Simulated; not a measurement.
Reactions of `N[SiH2]CO`.

Computed with an electronic-structure code on PBE0-D4/def2-TZVP structures; ΔE is electronic, products minus reactants. CCSD(T)/CBS is the MP2 limit (def2-TZVPP, def2-QZVPP) plus CCSD(T) − MP2 in def2-TZVPP, frozen cores. This one scheme is used for every species. DFT in def2-TZVPP. def2 core potentials past Kr. For Se, Sn outer-core shells are correlated without core-valence functions, which leaves a few kJ/mol of doubt a bond. Scalar relativity is left out up to krypton. Each species was taken in one conformer, which may not be the lowest.

```csv
reaction,CCSD/CBS(def2) (eV),ωB97X-V (eV),B2PLYP (eV),r2SCAN-D4 (eV)
`N[SiH2]CO` + `O=CO` → `O=CO[SiH2]CO` + NH₃,-0.39,-0.34,-0.34,-0.31
`N[SiH2]CO` + `C[SiH2]F` → `C[SiH](F)[SiH2]N` + CH₃OH,0.06,0.06,0.09,0.06
`N[SiH2]CO` + H₂Se → `N[SiH2]C[SeH]` + H₂O,-0.74,-0.60,-0.64,-0.63
`N[SiH2]CO` + H–F → `OC[SiH2]F` + NH₃,-0.86,-0.87,-0.90,-0.88
`N[SiH2]CO` + `[OH][SnH3]` → `N[SiH2][O][SnH3]` + CH₃OH,-1.51,-1.43,-1.47,-1.42
`N[SiH2]CO` + H₂S → `OC[SiH2]S` + NH₃,-0.11,-0.10,-0.09,-0.12
`N[SiH2]CO` + `CBO` → `CBOCO` + `N[SiH3]`,0.39,0.34,0.35,0.39
`N[SiH2]CO` + `N[SiH](S)Cl` → `N[SiH2]S[SiH](N)Cl` + CH₃OH,-0.91,-0.89,-0.86,-0.92
`N[SiH2]CO` + `N[Si](O)(F)F` → `N[SiH2]O[Si](N)(F)F` + CH₃OH,-1.49,-1.42,-1.46,-1.40
`N[SiH2]CO` + NH₃ → `N[SiH2]N` + CH₃OH,-0.78,-0.73,-0.78,-0.71
```

**Question.** Give the CCSD(T)/CBS values in the same order. (An estimate is asked.)

**Answer.** Computed: -0.38, 0.07, -0.76, -0.83, -1.48, -0.13, 0.40, -0.92, -1.45, -0.75 eV.

Largest T1 diagnostic: 0.016, for `O=CO`.

Wall times of runs on species here (2 to 13 atoms): PBE0-D4/def2-TZVPP single point (24 runs), 0.15 to 6 s each on 2 to 4 threads, plus one NVIDIA H100 GPU for 2 of the runs; PBE0-D4/def2-TZVP vibrational analysis (19 runs), 0.8 s to 3.1 min each on 2 to 4 threads. They ran on various AMD EPYC and Arm Neoverse processors (where recorded). Some hosts and some GPUs were shared, and the program was a development build.
